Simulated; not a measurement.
The structure below was handed to an optimiser as a first guess. SnI4, start shape: trigonal monopyramidal.

```xyz
5

Sn     0.0000     0.0000    -0.5451
I      0.0000     0.0000     2.1804
I      2.7255     0.0000    -0.5451
I     -1.3628     2.3604    -0.5451
I     -1.3628    -2.3604    -0.5451
```
Charge 0, spin multiplicity 1.

The numbers are results of B3LYP (VWN5)-D3(BJ)/def2-TZVP with def2 ECPs, restricted as run, not measurements.

After 6 energy evaluations the energy has fallen by 94.7 kJ/mol and the intended bonds are there, in a shape that is tetrahedral. The end point (Td): minimum.

Final distances Sn1–I2 2.693 Å, Sn1–I3 2.693 Å, Sn1–I4 2.693 Å, Sn1–I5 2.693 Å; angles at Sn1 109, 109, 109, 109, 109, 109°.

Bonds are judged by distance (1.2 times the sum of covalent radii, 1.32 for bridging hydrogen, 1.5 where pieces are held stiffly; atoms across a flat four-ring of two O, N, S or halogen bridges, and doubly bridged s-block atoms, are not joined).
